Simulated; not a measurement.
Fe(mmp)2 (C10H22FeO4), relaxed as a quintet with UKS r2SCAN-D4/def2-SVP, starting from the GFN2-xTB geometry. Force threshold 0.03 eV/Å.

Start:

Cartesian coordinates in Å:
```
Fe -0.1295 0.3133 0.3695
O -2.1202 0.5424 0.5162
C -2.8868 -0.5281 0.1505
C -2.8919 -0.7070 -1.3851
C -4.3359 -0.3540 0.6524
C -2.3132 -1.8318 0.7881
O -0.9331 -1.9507 0.4485
C -0.3086 -3.0307 1.1083
H -3.2475 0.2099 -1.8469
H -1.8728 -0.8978 -1.7225
H -3.5354 -1.5314 -1.6823
H -4.7701 0.5207 0.1775
H -4.3297 -0.1909 1.7263
H -4.9393 -1.2280 0.4207
H -2.8542 -2.7162 0.4258
H -2.4129 -1.7645 1.8790
H 0.7291 -3.0474 0.7802
H -0.7949 -3.9771 0.8408
H -0.3456 -2.9058 2.1959
O 1.4566 1.0526 1.3609
C 2.6079 1.1959 0.6389
C 3.2516 -0.1786 0.3446
C 3.6176 2.0835 1.3968
C 2.2941 1.8864 -0.7250
O 1.2684 1.1556 -1.3942
C 0.8225 1.8052 -2.5652
H 3.4349 -0.6918 1.2846
H 2.5586 -0.7738 -0.2510
H 4.1905 -0.0659 -0.1918
H 3.8844 1.5954 2.3294
H 3.1561 3.0383 1.6317
H 4.5148 2.2491 0.8059
H 3.1886 1.9232 -1.3610
H 1.9425 2.9077 -0.5301
H 0.0549 1.1731 -3.0076
H 1.6505 1.9304 -3.2738
H 0.3979 2.7885 -2.3357
```

```json
{"step": "1", "energy (eV)": "-53276.4269", "largest force component (eV/Å)": "1.802", "SCF passes": "73"}
{"step": "2", "energy (eV)": "-53276.9571", "largest force component (eV/Å)": "0.993", "SCF passes": "44"}
{"step": "3", "energy (eV)": "-53277.1405", "largest force component (eV/Å)": "0.218", "SCF passes": "37"}
{"step": "4", "energy (eV)": "-53277.1916", "largest force component (eV/Å)": "0.167", "SCF passes": "36"}
{"step": "5", "energy (eV)": "-53277.2215", "largest force component (eV/Å)": "0.261", "SCF passes": "35"}
{"step": "6", "energy (eV)": "-53277.2336", "largest force component (eV/Å)": "0.111", "SCF passes": "39"}
{"step": "7", "energy (eV)": "-53277.2475", "largest force component (eV/Å)": "0.078", "SCF passes": "36"}
{"step": "8", "energy (eV)": "-53277.2607", "largest force component (eV/Å)": "0.135", "SCF passes": "35"}
{"step": "9", "energy (eV)": "-53277.2708", "largest force component (eV/Å)": "0.209", "SCF passes": "34"}
{"step": "10", "energy (eV)": "-53277.2827", "largest force component (eV/Å)": "0.178", "SCF passes": "35"}
{"step": "11", "energy (eV)": "-53277.3006", "largest force component (eV/Å)": "0.145", "SCF passes": "35"}
{"step": "13", "energy (eV)": "-53277.3190", "largest force component (eV/Å)": "0.137", "SCF passes": "34"}
{"step": "15", "energy (eV)": "-53277.3382", "largest force component (eV/Å)": "0.095", "SCF passes": "35"}
{"step": "17", "energy (eV)": "-53277.3486", "largest force component (eV/Å)": "0.075", "SCF passes": "34"}
{"step": "19", "energy (eV)": "-53277.3560", "largest force component (eV/Å)": "0.081", "SCF passes": "33"}
{"step": "21", "energy (eV)": "-53277.3599", "largest force component (eV/Å)": "0.111", "SCF passes": "29"}
{"step": "23", "energy (eV)": "-53277.3635", "largest force component (eV/Å)": "0.137", "SCF passes": "28"}
{"step": "25", "energy (eV)": "-53277.3670", "largest force component (eV/Å)": "0.144", "SCF passes": "34"}
{"step": "27", "energy (eV)": "-53277.3708", "largest force component (eV/Å)": "0.062", "SCF passes": "30"}
{"step": "29", "energy (eV)": "-53277.3736", "largest force component (eV/Å)": "0.036", "SCF passes": "34"}
{"step": "31", "energy (eV)": "-53277.3771", "largest force component (eV/Å)": "0.058", "SCF passes": "27"}
{"step": "33", "energy (eV)": "-53277.3823", "largest force component (eV/Å)": "0.058", "SCF passes": "33"}
{"step": "35", "energy (eV)": "-53277.3846", "largest force component (eV/Å)": "0.064", "SCF passes": "22"}
{"step": "37", "energy (eV)": "-53277.3886", "largest force component (eV/Å)": "0.017", "SCF passes": "24"}
{"step": "39", "energy (eV)": "-53277.3897", "largest force component (eV/Å)": "0.043", "SCF passes": "27"}
{"step": "41", "energy (eV)": "-53277.3905", "largest force component (eV/Å)": "0.007", "SCF passes": "28"}
```

Force components are those of the run's own axes.

End:

```csv
atom,x (Å),y (Å),z (Å)
Fe1,0.1322,-0.3167,-0.3753
O2,-1.5935,-0.1622,-1.0375
C3,-2.5997,-0.9674,-0.4982
C4,-2.6365,-2.3148,-1.2341
C5,-3.9473,-0.2518,-0.6101
C6,-2.2818,-1.1985,0.9957
O7,-0.8973,-1.5477,1.0680
C8,-0.3640,-1.7066,2.3719
H9,-2.7490,-2.1296,-2.3129
H10,-1.6894,-2.8553,-1.0766
H11,-3.4669,-2.9561,-0.8938
H12,-4.1930,-0.1062,-1.6731
H13,-3.8810,0.7413,-0.1385
H14,-4.7647,-0.8210,-0.1364
H15,-2.8930,-2.0059,1.4434
H16,-2.4456,-0.2628,1.5678
H17,0.7241,-1.7962,2.2514
H18,-0.7804,-2.6085,2.8544
H19,-0.5880,-0.8228,2.9976
O20,1.8285,-0.4008,0.3703
C21,2.7525,0.6013,0.0646
C22,3.5034,0.2389,-1.2251
C23,3.7287,0.7746,1.2297
C24,1.9791,1.9233,-0.1371
O25,0.8674,1.6195,-0.9831
C26,-0.0427,2.6808,-1.2180
H27,3.9547,-0.7577,-1.1075
H28,2.7993,0.1981,-2.0715
H29,4.2987,0.9644,-1.4654
H30,4.3021,-0.1554,1.3634
H31,3.1686,0.9639,2.1589
H32,4.4382,1.6025,1.0625
H33,2.5975,2.7137,-0.6048
H34,1.5981,2.2924,0.8365
H35,-0.9083,2.2376,-1.7288
H36,0.4244,3.4613,-1.8442
H37,-0.3755,3.1302,-0.2640
```

By distances, no bond broke or formed. The bond that changes most is Fe1–O7, from 2.40 to 2.16 Å (atoms count from 1).

The force fell under the threshold at step 36, but the optimiser went on and released 0.004 eV more. No frequencies were taken in this run, so the end may be a saddle point.

It took 3.5 min on 2 threads of AMD EPYC 7R13 on a shared host and a share (18 GiB) of an NVIDIA H100 80GB HBM3.
